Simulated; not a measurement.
Species: Eu XLIV. Configuration: [Ar] 3d2 (the NIST ground configuration). Calculated with a radial shooting solver on a logarithmic mesh with Libxc functionals: scalar-relativistic Kohn-Sham, r2SCAN, spin-polarised, spherical densities, finite nucleus; open shells are filled with parallel spins first (spin-orbit coupling, left out, can overturn this in heavy ions); meta-GGA in the generalised Kohn-Sham scheme; Fermi nuclear charge, rms radius 5.1115 fm.

Unscreened Slater integrals over Kohn-Sham orbitals (eV). They are taken over the spin-up orbitals.

F0(3d,3d): 121.28
F2(3d,3d): 62.704
F4(3d,3d): 40.567
F0(3d,3p): 112.27
F2(3d,3p): 53.982
G1(3d,3p): 57.238
G3(3d,3p): 38.445
F0(3d,3s): 110.80
G2(3d,3s): 43.542
F0(3d,2p): 153.53
F2(3d,2p): 46.528
G1(3d,2p): 43.596
G3(3d,2p): 25.132
F0(3p,3p): 107.05
F2(3p,3p): 53.744
F0(3p,3s): 105.68
G1(3p,3s): 68.595
F0(3p,2p): 141.86
F2(3p,2p): 35.881
G0(3p,2p): 14.308
G2(3p,2p): 15.763
F0(3s,3s): 104.63
F0(3s,2p): 137.12
G1(3s,2p): 14.055
F0(2p,2p): 298.16
F2(2p,2p): 141.36

Derived for the open shells (J is the average intra-shell exchange parameter used in DFT+U). 3d: Racah B = F2/49 - 5 F4/441 = 0.8197 eV, C = 35 F4/441 = 3.220 eV, C/B = 3.93, F4/F2 = 0.647, J = (F2 + F4)/14 = 7.376 eV.

Time and hardware: the calculation behind this took 3.7 s on one thread (processor not recorded).
